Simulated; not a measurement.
Q: Species: the neptunium ion Np9+. Configuration: [Hg] 5f1 6p3. Calculated with a radial shooting solver on a logarithmic mesh with Libxc functionals: scalar-relativistic Kohn-Sham, B86b exchange with PBE correlation, spin-unpolarised, spherical densities, point nucleus. Some entries of the table are withheld. Estimate them.

orbital,occ.,eigenvalue (Ry),r(max) (bohr),<r> (bohr)
1s,2,-8773.419,0.007952,0.01341
2s,2,-1654.983,0.04745,0.05633
2p,6,-1370.180,0.04071,0.05269
3s,2,-426.5626,0.1344,0.1454
3p,6,-347.7647,0.1375,0.1500
3d,10,-280.8384,0.1125,(1)
4s,2,-116.5301,0.2991,0.3144
4p,6,-90.80848,0.3204,0.3393
4d,10,-65.41043,0.3233,0.3518
4f,14,-38.64885,0.2803,0.3469
5s,2,-33.28924,0.6193,0.6501
5p,6,-25.23549,0.6880,0.7297
5d,10,-16.81729,0.7724,0.8423
6s,2,-11.96413,1.262,1.320
6p,3,-9.56697,1.448,(2)
5f,1,-8.89327,0.9487,1.105

A: 
(1) 3d <r> (bohr): 0.1365
(2) 6p <r> (bohr): 1.517

Time and hardware: the calculation behind this took 0.17 s (wall time) on one thread (processor not recorded).
